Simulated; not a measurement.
Si(amdMe)2 (C8H18N4Si). The state is a singlet with charge 0. Geometry PBE-D4/def2-SVP; atoms count from 1.

Cartesian coordinates in Å:
```
Si 0.405 0.880 0.715
N -1.703 0.805 0.822
C -2.778 1.047 1.747
C -1.733 1.125 -0.466
C -2.914 1.628 -1.246
N -0.481 1.042 -0.957
C -0.083 1.252 -2.321
H -3.172 2.091 1.726
H -2.417 0.863 2.780
H -3.644 0.365 1.581
H -2.880 2.737 -1.334
H -3.869 1.353 -0.761
H -2.911 1.221 -2.277
H 1.016 1.142 -2.388
H -0.348 2.263 -2.708
H -0.529 0.502 -3.015
N 2.042 -0.069 -0.224
C 3.360 0.220 -0.720
C 1.707 -1.181 0.422
C 2.557 -2.404 0.617
N 0.502 -0.996 0.995
C -0.247 -1.968 1.741
H 4.174 0.057 0.026
H 3.410 1.287 -1.019
H 3.617 -0.381 -1.624
H 3.052 -2.380 1.613
H 3.347 -2.476 -0.154
H 1.942 -3.324 0.581
H -1.181 -1.496 2.098
H 0.299 -2.358 2.632
H -0.542 -2.847 1.121
```

Single mean-field runs in def2-TZVP are fitted with def2-universal-jkfit.

(1) Estimate the Mulliken populations of the heavy atoms from the PBE0/def2-TZVP orbitals of the program.

(2) And the Mayer bond orders between heavy atoms (over 0.3)?

Results:

(1) 
| atom | charge (e) |
| --- | --- |
| Si1 | 0.07 |
| N2 | -0.25 |
| C3 | -0.34 |
| C4 | 0.23 |
| C5 | -0.41 |
| N6 | -0.14 |
| C7 | -0.35 |
| N17 | -0.25 |
| C18 | -0.35 |
| C19 | 0.23 |
| C20 | -0.41 |
| N21 | -0.14 |
| C22 | -0.35 |
Mulliken values depend strongly on the basis.

(2) Si1–N2 0.55 (2.11 Å); Si1–N6 0.82 (1.90 Å); Si1–N17 0.55 (2.11 Å); Si1–N21 0.82 (1.90 Å); N2–C3 0.94 (1.44 Å); N2–C4 1.45 (1.33 Å); C4–C5 0.95 (1.50 Å); C4–N6 1.33 (1.35 Å); N6–C7 0.95 (1.44 Å); N17–C18 0.94 (1.44 Å); N17–C19 1.45 (1.33 Å); C19–C20 0.95 (1.50 Å); C19–N21 1.33 (1.35 Å); N21–C22 0.95 (1.44 Å).
